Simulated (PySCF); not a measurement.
**Substituent chemical shifts**

Parent skeleton `[CH2:1]=[C:2]1[CH2:3][CH:4]([C:5]#[N:6])[SiH2:7]1`; one hydrogen on atom 4 is replaced by X. Hydrogens on one atom are averaged.

Method: GFN2-xTB geometry, σ from GIAO-PBE0/pcSseg-1, in PySCF 2.14 (one conformer, no solvent, relativity neglected).

References, each an isolated molecule treated in the same way: TMS for ¹³C (σref 186.93), ²⁹Si (σref 349.16), ¹H (σref 31.72); ¹⁵N (σref 267.73) against NH3.

(1) Give δ (ppm) for X = CH2OH, CHF2, CH2CN, OSiH3, OC2H5, isopropenyl.

(2) Which position responds most, and to which substituents?

Answers

(1) 
```csv
X,SMILES,C1,C2,C3,C4,C5,N6,Si7,H(C1),H(C3)
CH2OH,C=C1C[C@](C#N)(CO)[SiH2]1,140.9,151.0,45.1,23.2,129.1,298.4,-30.4,6.20,3.43
CHF2,C=C1C[C@@](C#N)(C(F)F)[SiH2]1,140.7,150.6,43.0,26.5,125.1,306.2,-29.2,6.17,3.29
CH2CN,C=C1C[C@@](C#N)(CC#N)[SiH2]1,142.1,147.8,47.3,15.6,128.4,302.3,-22.9,6.26,3.45
OSiH3,C=C1C[C@](C#N)(O[SiH3])[SiH2]1,140.9,147.8,55.6,59.4,125.2,316.4,-24.7,6.25,3.72
OC2H5,C=C1C[C@](C#N)(OCC)[SiH2]1,140.3,149.0,51.8,65.6,124.9,317.2,-27.9,6.23,3.60
isopropenyl,C=C1C[C@](C#N)(C(=C)C)[SiH2]1,138.9,150.2,45.5,30.4,128.4,295.9,-20.8,6.18,3.44
```

(2) C4: from 15.6 ppm with CH2CN to 65.6 ppm with OC2H5.

Experimental scales use liquid or dissolved standards, which lie at an offset from isolated NH3 (liquid NH3: subtract about 20 ppm). Unscaled 15N shifts of sp2 nitrogen come out 20 to 40 ppm too high even then.

Timing: 6 timed runs behind this (PBE0/pcSseg-1 NMR shielding; inputs of 17 to 21 atoms) took 72 s to 1.9 min of wall time each (median 87 s), on one thread of Arm Neoverse N1. The hosts were shared with other jobs.
